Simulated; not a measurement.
H7N4Ta (`[NH]=[Ta]([NH2])([NH2])[NH2]`). Total charge 0; spin multiplicity 1. Ta: def2 effective core potential.

Cartesian coordinates in Å:
```
N 0.8193 -1.6511 -0.6539
Ta 0.0768 -0.1551 -0.0613
N 1.4973 0.9938 0.7488
N -1.2985 -0.6165 1.3132
N -0.7789 0.7919 -1.5991
H 1.2412 -2.4988 -0.9902
H 1.3297 1.6679 1.4819
H 2.4897 0.8565 0.6366
H -2.1098 -0.0497 1.5145
H -1.3958 -1.5157 1.7586
H -0.9138 1.7917 -1.6450
H -0.9572 0.3851 -2.5041
```

Question: What are the harmonic wavenumbers in cm⁻¹ at PBE0-D4/def2-TZVP (finite differences of forces, unscaled)? (Estimate.)

Answer: The calculation gave: 157, 157, 160, 191, 191, 258, 303, 303, 436, 453, 454, 517, 517, 566, 566, 586, 655, 655, 666, 988, 1548, 1548, 1551, 3578, 3578, 3581, 3675, 3675, 3675, 3695.

Question: Is this a minimum?

Answer: Yes, all 30 modes are real.

Question: Give the ideal-gas thermochemistry at 298.15 K and 1 bar (rigid rotor, harmonic oscillator; point group C3, symmetry number 3).

Answer: Zero-point energy 232.6 kJ/mol; H(298) − E = 259.7 kJ/mol; entropy 377.4 J/(mol·K), of which translation 177.4, rotation 103.8, vibration 96.1; G(298) − E = 147.1 kJ/mol.

Question: And at 400, 500, 600, 800 and 1000 K?

Answer: 
| T (K) | H − E (kJ/mol) | S (J/mol/K) | G − E (kJ/mol) |
| --- | --- | --- | --- |
| 400 | 275.9 | 424.1 | 106.3 |
| 500 | 293.5 | 463.4 | 61.8 |
| 600 | 312.3 | 497.5 | 13.8 |
| 800 | 352.2 | 554.9 | -91.7 |
| 1000 | 394.7 | 602.3 | -207.5 |

Wall-clock times of runs on this molecule (12 atoms): PBE0-D4/def2-TZVP relaxation, 40 s; PBE0-D4/def2-TZVP vibrational analysis, 2.3 min. They ran on one NVIDIA H100 GPU, with 2 threads of AMD EPYC 7R13. The hosts and some GPUs were shared, and the program was a development build.
